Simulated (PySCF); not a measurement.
The aim was a calculation of C4H10As (SMILES [CH2]C(C)(C)[AsH2]), doublet, at a GFN2-xTB geometry with M062X/3-21G (PySCF).

PySCF was given this input:
```python
from pyscf import gto, scf, dft

mol = gto.M(
    atom='''
C    -1.39971709   -0.02774727    1.36922598
C    -0.97812280    0.12996158    0.02429981
C    -1.15233389    1.53356131   -0.53733861
C    -1.49034675   -0.93643955   -0.93293301
As    1.18561052   -0.16271413    0.00291320
H    -1.39896124    0.80490829    2.04952295
H    -1.64575139   -0.99849019    1.76069133
H    -2.21201114    1.76154937   -0.65414947
H    -0.67256403    1.62200928   -1.51394067
Hh    -0.71436310    2.27203018    0.13412416
H    -1.00997176   -0.84356970   -1.90882687
H    -2.56686577   -0.83152136   -1.06945470
H    -1.28979208   -1.93286927   -0.53933096
H     1.39548342    0.69269203    1.21828712
H     1.11277329   -1.37318878    0.88741642
''',
    basis='3-21g',
    spin=1,
    verbose=4,
)

mf = dft.UKS(mol)
mf.xc = 'm062x'
mf.kernel()
```

What the program printed (banner, timings and long lists left out):

```
Traceback (most recent call last):
  File "input.py", line 3, in <module>
  File "site-packages/pyscf/gto/mole.py", line 119, in M
  File "site-packages/pyscf/gto/mole.py", line 2558, in build
  File "site-packages/pyscf/gto/mole.py", line 394, in format_atom
  File "site-packages/pyscf/gto/mole.py", line 394, in <listcomp>
  File "site-packages/pyscf/gto/mole.py", line 373, in str2atm
  File "site-packages/pyscf/data/elements.py", line 1218, in _atom_symbol
RuntimeError: Unsupported atom symbol HH
```

Problem. Why isn't this the intended calculation, and what should change?

Solution. The element symbol of atom 10 was typed as Hh. The program stops before any SCF cycle: `RuntimeError: Unsupported atom symbol HH`. Mend: type H.
```diff
-Hh    -0.71436310    2.27203018    0.13412416
+H    -0.71436310    2.27203018    0.13412416
```
The mended run converges to -2382.65324 Eh.
